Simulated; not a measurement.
Reaction (redistribution): `[SiH]S` + `CC(C)BCl` → `CC(C)[SiH]` + `SBCl`

Isolated molecules relaxed with PBE0-D4/def2-TZVP; ΔE leaves out vibrations. CCSD(T)/CBS is the MP2 limit (def2-TZVPP, def2-QZVPP) plus CCSD(T) − MP2 in def2-TZVPP, frozen cores. This one scheme is used for every species. DFT in def2-TZVPP. B3LYP here is the variant with VWN-RPA as its local correlation; programs differ in this. HSE06 is defined as in plane-wave codes. Each species was taken in one conformer, which may not be the lowest.

`[SiH]S`:

Z-matrix (Å, degrees):
```
Si
S 1 2.115
H 1 1.525 2 89.3
H 2 1.346 1 97.5 3 -179.9
```

`CC(C)BCl`:

Cartesian coordinates in Å:
```
C 0.461 0.113 1.344
C 0.320 0.081 -0.171
C -0.288 -1.241 -0.659
B -0.406 1.288 -0.836
Cl -0.933 2.691 0.066
H 0.941 1.032 1.688
H -0.519 0.059 1.828
H 1.053 -0.733 1.701
H 1.329 0.143 -0.618
H -0.347 -1.284 -1.748
H -1.299 -1.374 -0.264
H 0.311 -2.090 -0.317
H -0.622 1.316 -2.012
```

`CC(C)[SiH]`:

Cartesian coordinates in Å:
```
C 0.160 -1.372 0.356
C 0.617 -0.026 -0.165
C -0.493 0.818 -0.799
Si 0.848 1.485 0.962
H 0.965 -1.880 0.893
H -0.674 -1.253 1.052
H -0.163 -2.037 -0.453
H 1.451 -0.135 -0.861
H -1.481 0.405 -0.605
H -0.546 1.879 -0.370
H -0.349 1.014 -1.862
H -0.335 1.101 1.852
```

`SBCl`:

Z-matrix (Å, degrees):
```
B
S 1 1.779
Cl 1 1.745 2 118.6
H 1 1.189 2 122.1 3 180.0
H 2 1.343 1 96.0 3 -180.0
```

```
             level  ΔE (kJ/mol)  difference from CCSD(T)/CBS
       LDA (SPW92)         39.9                        -21.7
            PBE-D4         49.2                        -12.4
         revPBE-D4         47.9                        -13.7
           BLYP-D4         60.9                         -0.7
         r2SCAN-D4         54.6                         -7.0
            B97M-V         60.0                         -1.6
           PBE0-D4         52.5                         -9.1
          B3LYP-D4         63.0                          1.4
        r2SCAN0-D4         56.4                         -5.2
          HSE06-D4         52.6                         -9.0
          BHLYP-D4         68.3                          6.7
      CAM-B3LYP-D4         62.8                          1.2
           ωB97X-V         58.4                         -3.2
           ωB97M-V         58.3                         -3.3
            B2PLYP         62.4                          0.8
          PBE-QIDH         54.1                         -7.5
               PBE         50.4                        -11.2
            revPBE         53.5                         -8.1
            r2SCAN         54.6                         -7.0
              PBE0         53.4                         -8.2
           r2SCANh         55.3                         -6.3
           r2SCAN0         56.5                         -5.1
             HSE06         53.4                         -8.2
         CAM-B3LYP         63.7                          2.1
           LC-ωPBE         51.2                        -10.4
RPA@PBE/def2-TZVPP         62.3                          0.7
       HF/def2-SVP         83.0                         21.4
      MP2/def2-SVP         52.9                         -8.7
     CCSD/def2-SVP         61.8                          0.2
  CCSD(T)/def2-SVP         58.8                         -2.8
     HF/def2-TZVPP         83.5                         21.9
SCS-MP2/def2-TZVPP         60.4                         -1.2
   CCSD/def2-TZVPP         63.8                          2.2
CCSD(T)/def2-TZVPP         59.7                         -1.9
     HF/def2-QZVPP         83.7                         22.1
    MP2/def2-QZVPP         55.7                         -5.9
SCS-MP2/def2-QZVPP         61.7                          0.1
      HF/CBS(def2)         83.7                         22.1
     MP2/CBS(def2)         56.5                         -5.1
    CCSD/CBS(def2)         65.7                          4.1
       CCSD(T)/CBS         61.6                            0
```

Largest T1 diagnostic among the species: 0.016.

From BLYP to BHLYP (50 % exact exchange), in def2-TZVPP and without D4, ΔE moves by +5.5 kJ/mol. Leaving LDA and LC-ωPBE aside and taking each functional with its dispersion term where it has one, the values spread over 20.4 kJ/mol, from revPBE-D4 to BHLYP-D4. LDA lies −10.6 kJ/mol from PBE without D4.

CCSD(T)/CBS has its own doubt, a few kJ/mol and more with outer-core shells, so smaller differences from it don't rank the levels.

Wall times of runs on species here (4 to 13 atoms): revPBE-D4/def2-TZVPP single point (4 runs), 1.1 to 3.5 s each on 2 to 4 threads; BHLYP-D4/def2-TZVPP single point (4 runs), 1.3 to 4.5 s each on 2 to 4 threads; HSE06-D4/def2-TZVPP single point (2 runs), 1.5 to 5 s each on 2 threads; wB97X-V/def2-TZVPP single point (4 runs), 3.1 to 13 s each on 2 to 4 threads; PBE0-D4/def2-TZVP relaxation (4 runs), 7 to 49 s each on 2 to 4 threads; CCSD(T)/def2-QZVPP single point (2 runs), 27 s to 5.5 min each on 2 threads. The processor was Arm Neoverse V1 (where recorded). Some hosts were shared, so the times are rough. The program was a development build.
